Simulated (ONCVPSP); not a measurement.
# scandium: ONCV pseudisation with BLYP, scalar-relativistic reference atom.

Input for ONCVPSP 4.0.1:

```
# ATOM AND REFERENCE CONFIGURATION
# atsym  z   nc   nv     iexc    psfile
  Sc 21.00    5    3  -106131      upf
#
#   n    l    f
    1    0    2.00
    2    0    2.00
    2    1    6.00
    3    0    2.00
    3    1    6.00
    3    2    1.00
    4    0    1.50
    4    1    0.50
#
# PSEUDOPOTENTIAL AND OPTIMIZATION
# lmax
    2
#
#   l,   rc,      ep,       ncon, nbas, qcut
    0    1.00    0.00    4    9    6.20
    1    3.65    0.00    4    8    2.10
    2    2.25    0.00    4    8    5.50
#
# LOCAL POTENTIAL
# lloc, lpopt,  rc(5),   dvloc0
    4    1    0.75    0.00
#
# VANDERBILT-KLEINMAN-BYLANDER PROJECTORs
# l, nproj, debl
    0    2    2.10
    1    2    3.40
    2    2    2.40
#
# MODEL CORE CHARGE
# icmod, fcfact, rcfact
    0    0.00    0.00
#
# LOG DERIVATIVE ANALYSIS
# epsh1, epsh2, depsh
   -2.00    5.00    0.02
#
# OUTPUT GRID
# rlmax, drl
    6.00    0.01
#
# TEST CONFIGURATIONS
# ncnf
    4
# nvcnf
#   n    l    f
    3
    3    2    1.00
    4    0    2.00
    4    1    0.00
#
    3
    3    2    1.00
    4    0    1.00
    4    1    0.00
#
    3
    3    2    1.00
    4    0    0.00
    4    1    0.00
#
    3
    3    2    0.00
    4    0    2.00
    4    1    1.00
#
```

Command:

```bash
oncvpsp.x < Sc.dat > Sc.out
```

Output (shortened: citation, most of the input echo, consistency checks and plot data are left out):

```
[... start of the log left out ...]
         0.00100     0.02721       14.31
         0.00010     0.00272       37.48
         0.00001     0.00027       49.01

Calculating optimized projector #   2

 for l=   2

    Fraction of norm inside rc  0.180320
    Optimizing pswf for qcut=   5.50 a_B^-1,  ecut=  15.13 Ha
    Residual kinetic energy error=  1.04D-02 Ha

    Energy error per electron        Cutoff
         Ha          eV             Ha
         0.01000     0.27211       15.24
         0.00100     0.02721       48.87
         0.00010     0.00272       60.94
         0.00001     0.00027       76.62

Construct Vanderbilt / Kleinmman-Bylander projectors

B matrix Hermiticity error, ll=   0
   1   2    5.9935E-05

  Orthonormal projector coefficients  3.1020E+01  1.0345E+01

B matrix Hermiticity error, ll=   1
   1   2   -2.2448E-05

  Orthonormal projector coefficients  8.3394E+00  5.3998E-01

B matrix Hermiticity error, ll=   2
   1   2    6.4444E-05

  Orthonormal projector coefficients -5.7844E+00 -2.1211E+00
oncvpsp: lschvkbb ERROR   1   0 100
```

The run stopped because the bound-state solver with the separable projectors failed.

The run took about 2.4 s on one core of a shared server CPU.
